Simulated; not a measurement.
Reactions of `[OH][Ge]([F])([F])[SiH3]`.

Computed with an electronic-structure code on PBE0-D4/def2-TZVP structures; ΔE is electronic, products minus reactants. CCSD(T)/CBS is the MP2 limit (def2-TZVPP, def2-QZVPP) plus CCSD(T) − MP2 in def2-TZVPP, frozen cores. This one scheme is used for every species, atoms too. For atomizations the MP2-based limit and the directly extrapolated one differ by several kJ/mol either way, and by 10 to 25 for some Ge, Se and Sn compounds, so smaller differences from it don't rank the levels. No spin–orbit coupling; open shells (•) take unrestricted orbitals. Spin–orbit coupling would lower the free atoms: a little for F, O, Si; clearly for Ge. Bonds to Ge are less sure, by a few kJ/mol each and by 10 to 20 or more in all where they break to atoms, as the def2 sets lack core-valence functions. Scalar relativity is left out up to krypton. Each species was taken in one conformer, which may not be the lowest.

```csv
reaction,CCSD(T)/CBS(def2) (kcal/mol)
`[OH][Ge]([F])([F])[SiH3]` + H–F → `[F][Ge]([F])([F])[SiH3]` + H₂O,-5.0
`[OH][Ge]([F])([F])[SiH3]` → 2 F• + Ge• + 4 H• + O• + Si•,728.7
`[OH][Ge]([F])([F])[SiH3]` + H₂O → `[OH][Ge]([OH])([F])[F]` + SiH₄,?
`[OH][Ge]([F])([F])[SiH3]` + CH₄ → `[CH3][Ge]([OH])([F])[F]` + SiH₄,3.2
`[OH][Ge]([F])([F])[SiH3]` + CH₄ → `[CH3][Ge]([F])([F])[SiH3]` + H₂O,12.3
`[OH][Ge]([F])([F])[SiH3]` + `O[SiH2]S` → `O[SiH2]S[SiH3]` + `[OH][GeH]([F])[F]`,?
`[OH][Ge]([F])([F])[SiH3]` + `N[SiH2]O[SiH3]` → `[SiH3]N[SiH2]O[SiH3]` + `[OH][GeH]([F])[F]`,?
`[OH][Ge]([F])([F])[SiH3]` → `[OH][Ge][F]` + `F[SiH3]`,-1.1
`[OH][Ge]([F])([F])[SiH3]` → `[OH][Ge]([F])[F]`• + `[SiH3]`•,82.3
`[OH][Ge]([F])([F])[SiH3]` + `[BH2][Al]([CH3])[CH3]` → `[CH3][Al]([CH3])[BH][SiH3]` + `[OH][GeH]([F])[F]`,6.0
```

Question: Fill in the missing values. (Best estimate.)

Answer: The calculation gave: `[OH][Ge]([F])([F])[SiH3]` + H₂O → `[OH][Ge]([OH])([F])[F]` + SiH₄: -3.1 kcal/mol; `[OH][Ge]([F])([F])[SiH3]` + `O[SiH2]S` → `O[SiH2]S[SiH3]` + `[OH][GeH]([F])[F]`: -9.7 kcal/mol; `[OH][Ge]([F])([F])[SiH3]` + `N[SiH2]O[SiH3]` → `[SiH3]N[SiH2]O[SiH3]` + `[OH][GeH]([F])[F]`: -8.2 kcal/mol.

Largest T1 diagnostic: 0.015, for `[OH][Ge][F]`.

Wall-clock times of runs on species here (2 to 15 atoms): PBE0-D4/def2-TZVPP single point (20 runs), 0.15 to 6 s each on 2 to 4 threads, plus one NVIDIA H100 GPU for one of the runs; MP2/def2-QZVPP single point (14 runs), 3.6 to 39 s each on 2 to 4 threads, plus one NVIDIA H100 GPU for 2 of the runs; PBE0-D4/def2-TZVP relaxation (20 runs), 0.76 s to 4 min each on 2 to 4 threads, plus one NVIDIA H100 GPU for 2 of the runs; PBE0-D4/def2-TZVP vibrational analysis (16 runs), 0.8 s to 2.9 min each on 2 to 4 threads. They ran on various AMD EPYC, Arm Neoverse and Intel Xeon processors (where recorded). Some hosts and some GPUs were shared, so the times are rough. The program was a development build.
